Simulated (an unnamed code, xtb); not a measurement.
Pulling on the C4–H7 bond in C2H6Be (SMILES [BeH][CH2]C) (multiplicity 1 held, fragments rigid). Energies count from the point at 1.093 Å.
Geometry at that point (charge 0, multiplicity 1):
```xyz
9

Be    -1.445    -0.339     0.770
H     -2.689    -0.196     1.224
C      0.126    -0.523     0.198
C      0.701     0.658    -0.611
H      0.170    -1.435    -0.413
H      0.785    -0.731     1.052
H      0.725     1.577    -0.021
H      0.103     0.866    -1.501
H      1.723     0.465    -0.948
```

```tsv
level	energy at R = 3.496 Å (kcal/mol)	cost
GFN2-xTB	125.50	-
R-HF/cc-pVDZ	180.47	-
U-HF/cc-pVDZ	87.06	-
R-MP2/cc-pVDZ	148.40	-
U-MP2/cc-pVDZ	108.34	-
R-SCS-MP2/cc-pVDZ	142.15	-
U-SCS-MP2/cc-pVDZ	109.54	-
R-CCSD/cc-pVDZ	121.10	-
U-CCSD/cc-pVDZ	108.49	-
R-CCSD(T)/cc-pVDZ	92.16	-
U-CCSD(T)/cc-pVDZ	109.01	-
CASSCF(2,2)/cc-pVDZ	98.22	-
SC-NEVPT2 on CASSCF(2,2)/cc-pVDZ	107.14	×1
FIC-NEVPT4(SD) on CASSCF(2,2)/cc-pVDZ	108.02	×1
FIC-MRCISD on CASSCF(2,2)/cc-pVDZ	106.97	-
FIC-MRCISD+Q on CASSCF(2,2)/cc-pVDZ	108.15	×2
```

The rows run from 87.06 (U-HF/cc-pVDZ) to 180.47 kcal/mol (R-HF/cc-pVDZ). In cc-pVDZ the value moves R-HF 180.47, R-MP2 148.40, R-CCSD 121.10, R-CCSD(T) 92.16, a shift of -88.31 from R-HF to R-CCSD(T). At this stretch restricted coupled cluster breaks down: R-CCSD ends too high and R-CCSD(T) falls too low beside the NEVPT and MRCI rows (106.97 to 108.15 kcal/mol), which is a failure of the method and not the bond's true energy.

R- and RO- levels are restricted; in cc, def2 and unpolarised 6-31G sets they are followed outwards from rest. U- levels take the lowest unrestricted solution at each point, which mixes spins at long bonds. Active spaces are followed from a long bond inwards. Levels need not reach the same state.

Frozen-core correlation.

Doubts at one or more of the structures used: a restricted determinant that unrestricted orbitals would lower (R-HF/cc-pVDZ, R-MP2/cc-pVDZ, R-SCS-MP2/cc-pVDZ, R-CCSD/cc-pVDZ, R-CCSD(T)/cc-pVDZ); a spin-contaminated determinant (U-HF/cc-pVDZ, U-MP2/cc-pVDZ, U-SCS-MP2/cc-pVDZ, U-CCSD/cc-pVDZ, U-CCSD(T)/cc-pVDZ); other coupled-cluster roots lie near (R-CCSD/cc-pVDZ, R-CCSD(T)/cc-pVDZ); T1 above 0.05 (R-CCSD/cc-pVDZ, R-CCSD(T)/cc-pVDZ).

Programs: unnamed code (Gaussian orbitals); xtb for the GFN methods. Each number belongs to the level named beside it. The GFN methods have no spin term and hold the electronic entropy of 300 K.

Costs are rough ratios of core time to FIC-NEVPT4(SD) on CASSCF(2,2)/cc-pVDZ (about 5 s over the structures, on one shared machine); a dash marks a level with no comparable run of its own.

The unnamed code is a program for electronic structure.
